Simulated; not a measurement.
The numbers below are computed, except where a source is named.
All-electron atom: Rn+ in [Hg] 6p5 (the NIST ground configuration).

Level of theory: non-relativistic Kohn-Sham, LDA (Slater exchange, Perdew-Wang correlation), spin-polarised, spherical densities, point nucleus; open shells are filled with parallel spins first (spin-orbit coupling, left out, can overturn this in heavy ions); relativity is left out, which matters for an element this heavy (a radial shooting solver on a logarithmic mesh with Libxc functionals).

Energy parts (eV):
total: -594864.76
kinetic: 594684.83
electron-nucleus: -1413268.85
Hartree: 234102.49
exchange-correlation: -10383.23

Orbitals (lengths in bohr, moments of r in powers of bohr):
orbital,occ.,eigenvalue (eV),<r^4>
1s up,1,-87215.19,4.312e-07
1s down,1,-87215.17,4.312e-07
2s up,1,-14882.44,0.00006830
2s down,1,-14882.43,0.00006830
2p up,3,-14364.21,0.00004249
2p down,3,-14364.19,0.00004249
3s up,1,-3638.441,0.002252
3s down,1,-3638.427,0.002252
3p up,3,-3388.200,0.001968
3p down,3,-3388.184,0.001968
3d up,5,-2919.407,0.001278
3d down,5,-2919.391,0.001278
4s up,1,-859.1066,0.04651
4s down,1,-859.0811,0.04650
4p up,3,-746.9469,0.04877
4p down,3,-746.9200,0.04876
4d up,5,-538.5351,0.05348
4d down,5,-538.5072,0.05348
4f up,7,-252.9056,0.06514
4f down,7,-252.8768,0.06512
5s up,1,-169.5137,0.9666
5s down,1,-169.4439,0.9655
5p up,3,-129.2107,1.250
5p down,3,-129.1330,1.247
5d up,5,-61.2434,2.608
5d down,5,-61.1177,2.587
6s up,1,-25.8306,33.03
6s down,1,-25.3058,33.23
6p up,3,-16.3130,64.08
6p down,2,-15.7932,65.82

The highest occupied level is 6p down at -15.793 eV. Spin moment in Bohr magnetons: 1. For comparison, the ionisation energy in NIST's Atomic Spectra Database is 19.0 eV (theoretical). In exact Kohn-Sham theory the highest level is minus the ionisation energy, but local and semilocal functionals leave it too shallow, through self-interaction and a potential that decays too fast; potentials with the right tail come closer. The density falls to 0.001 e/bohr^3 at r = 4.35 bohr. Summed over all electrons, <r^2> = 68.65 bohr^2, which gives a Langevin (diamagnetic) susceptibility term of -54.4 x 10^-6 cm^3/mol. Virial ratio -V/T = 2.00030.

Cost: the run behind this took 0.23 s of wall time on one thread (processor not recorded).
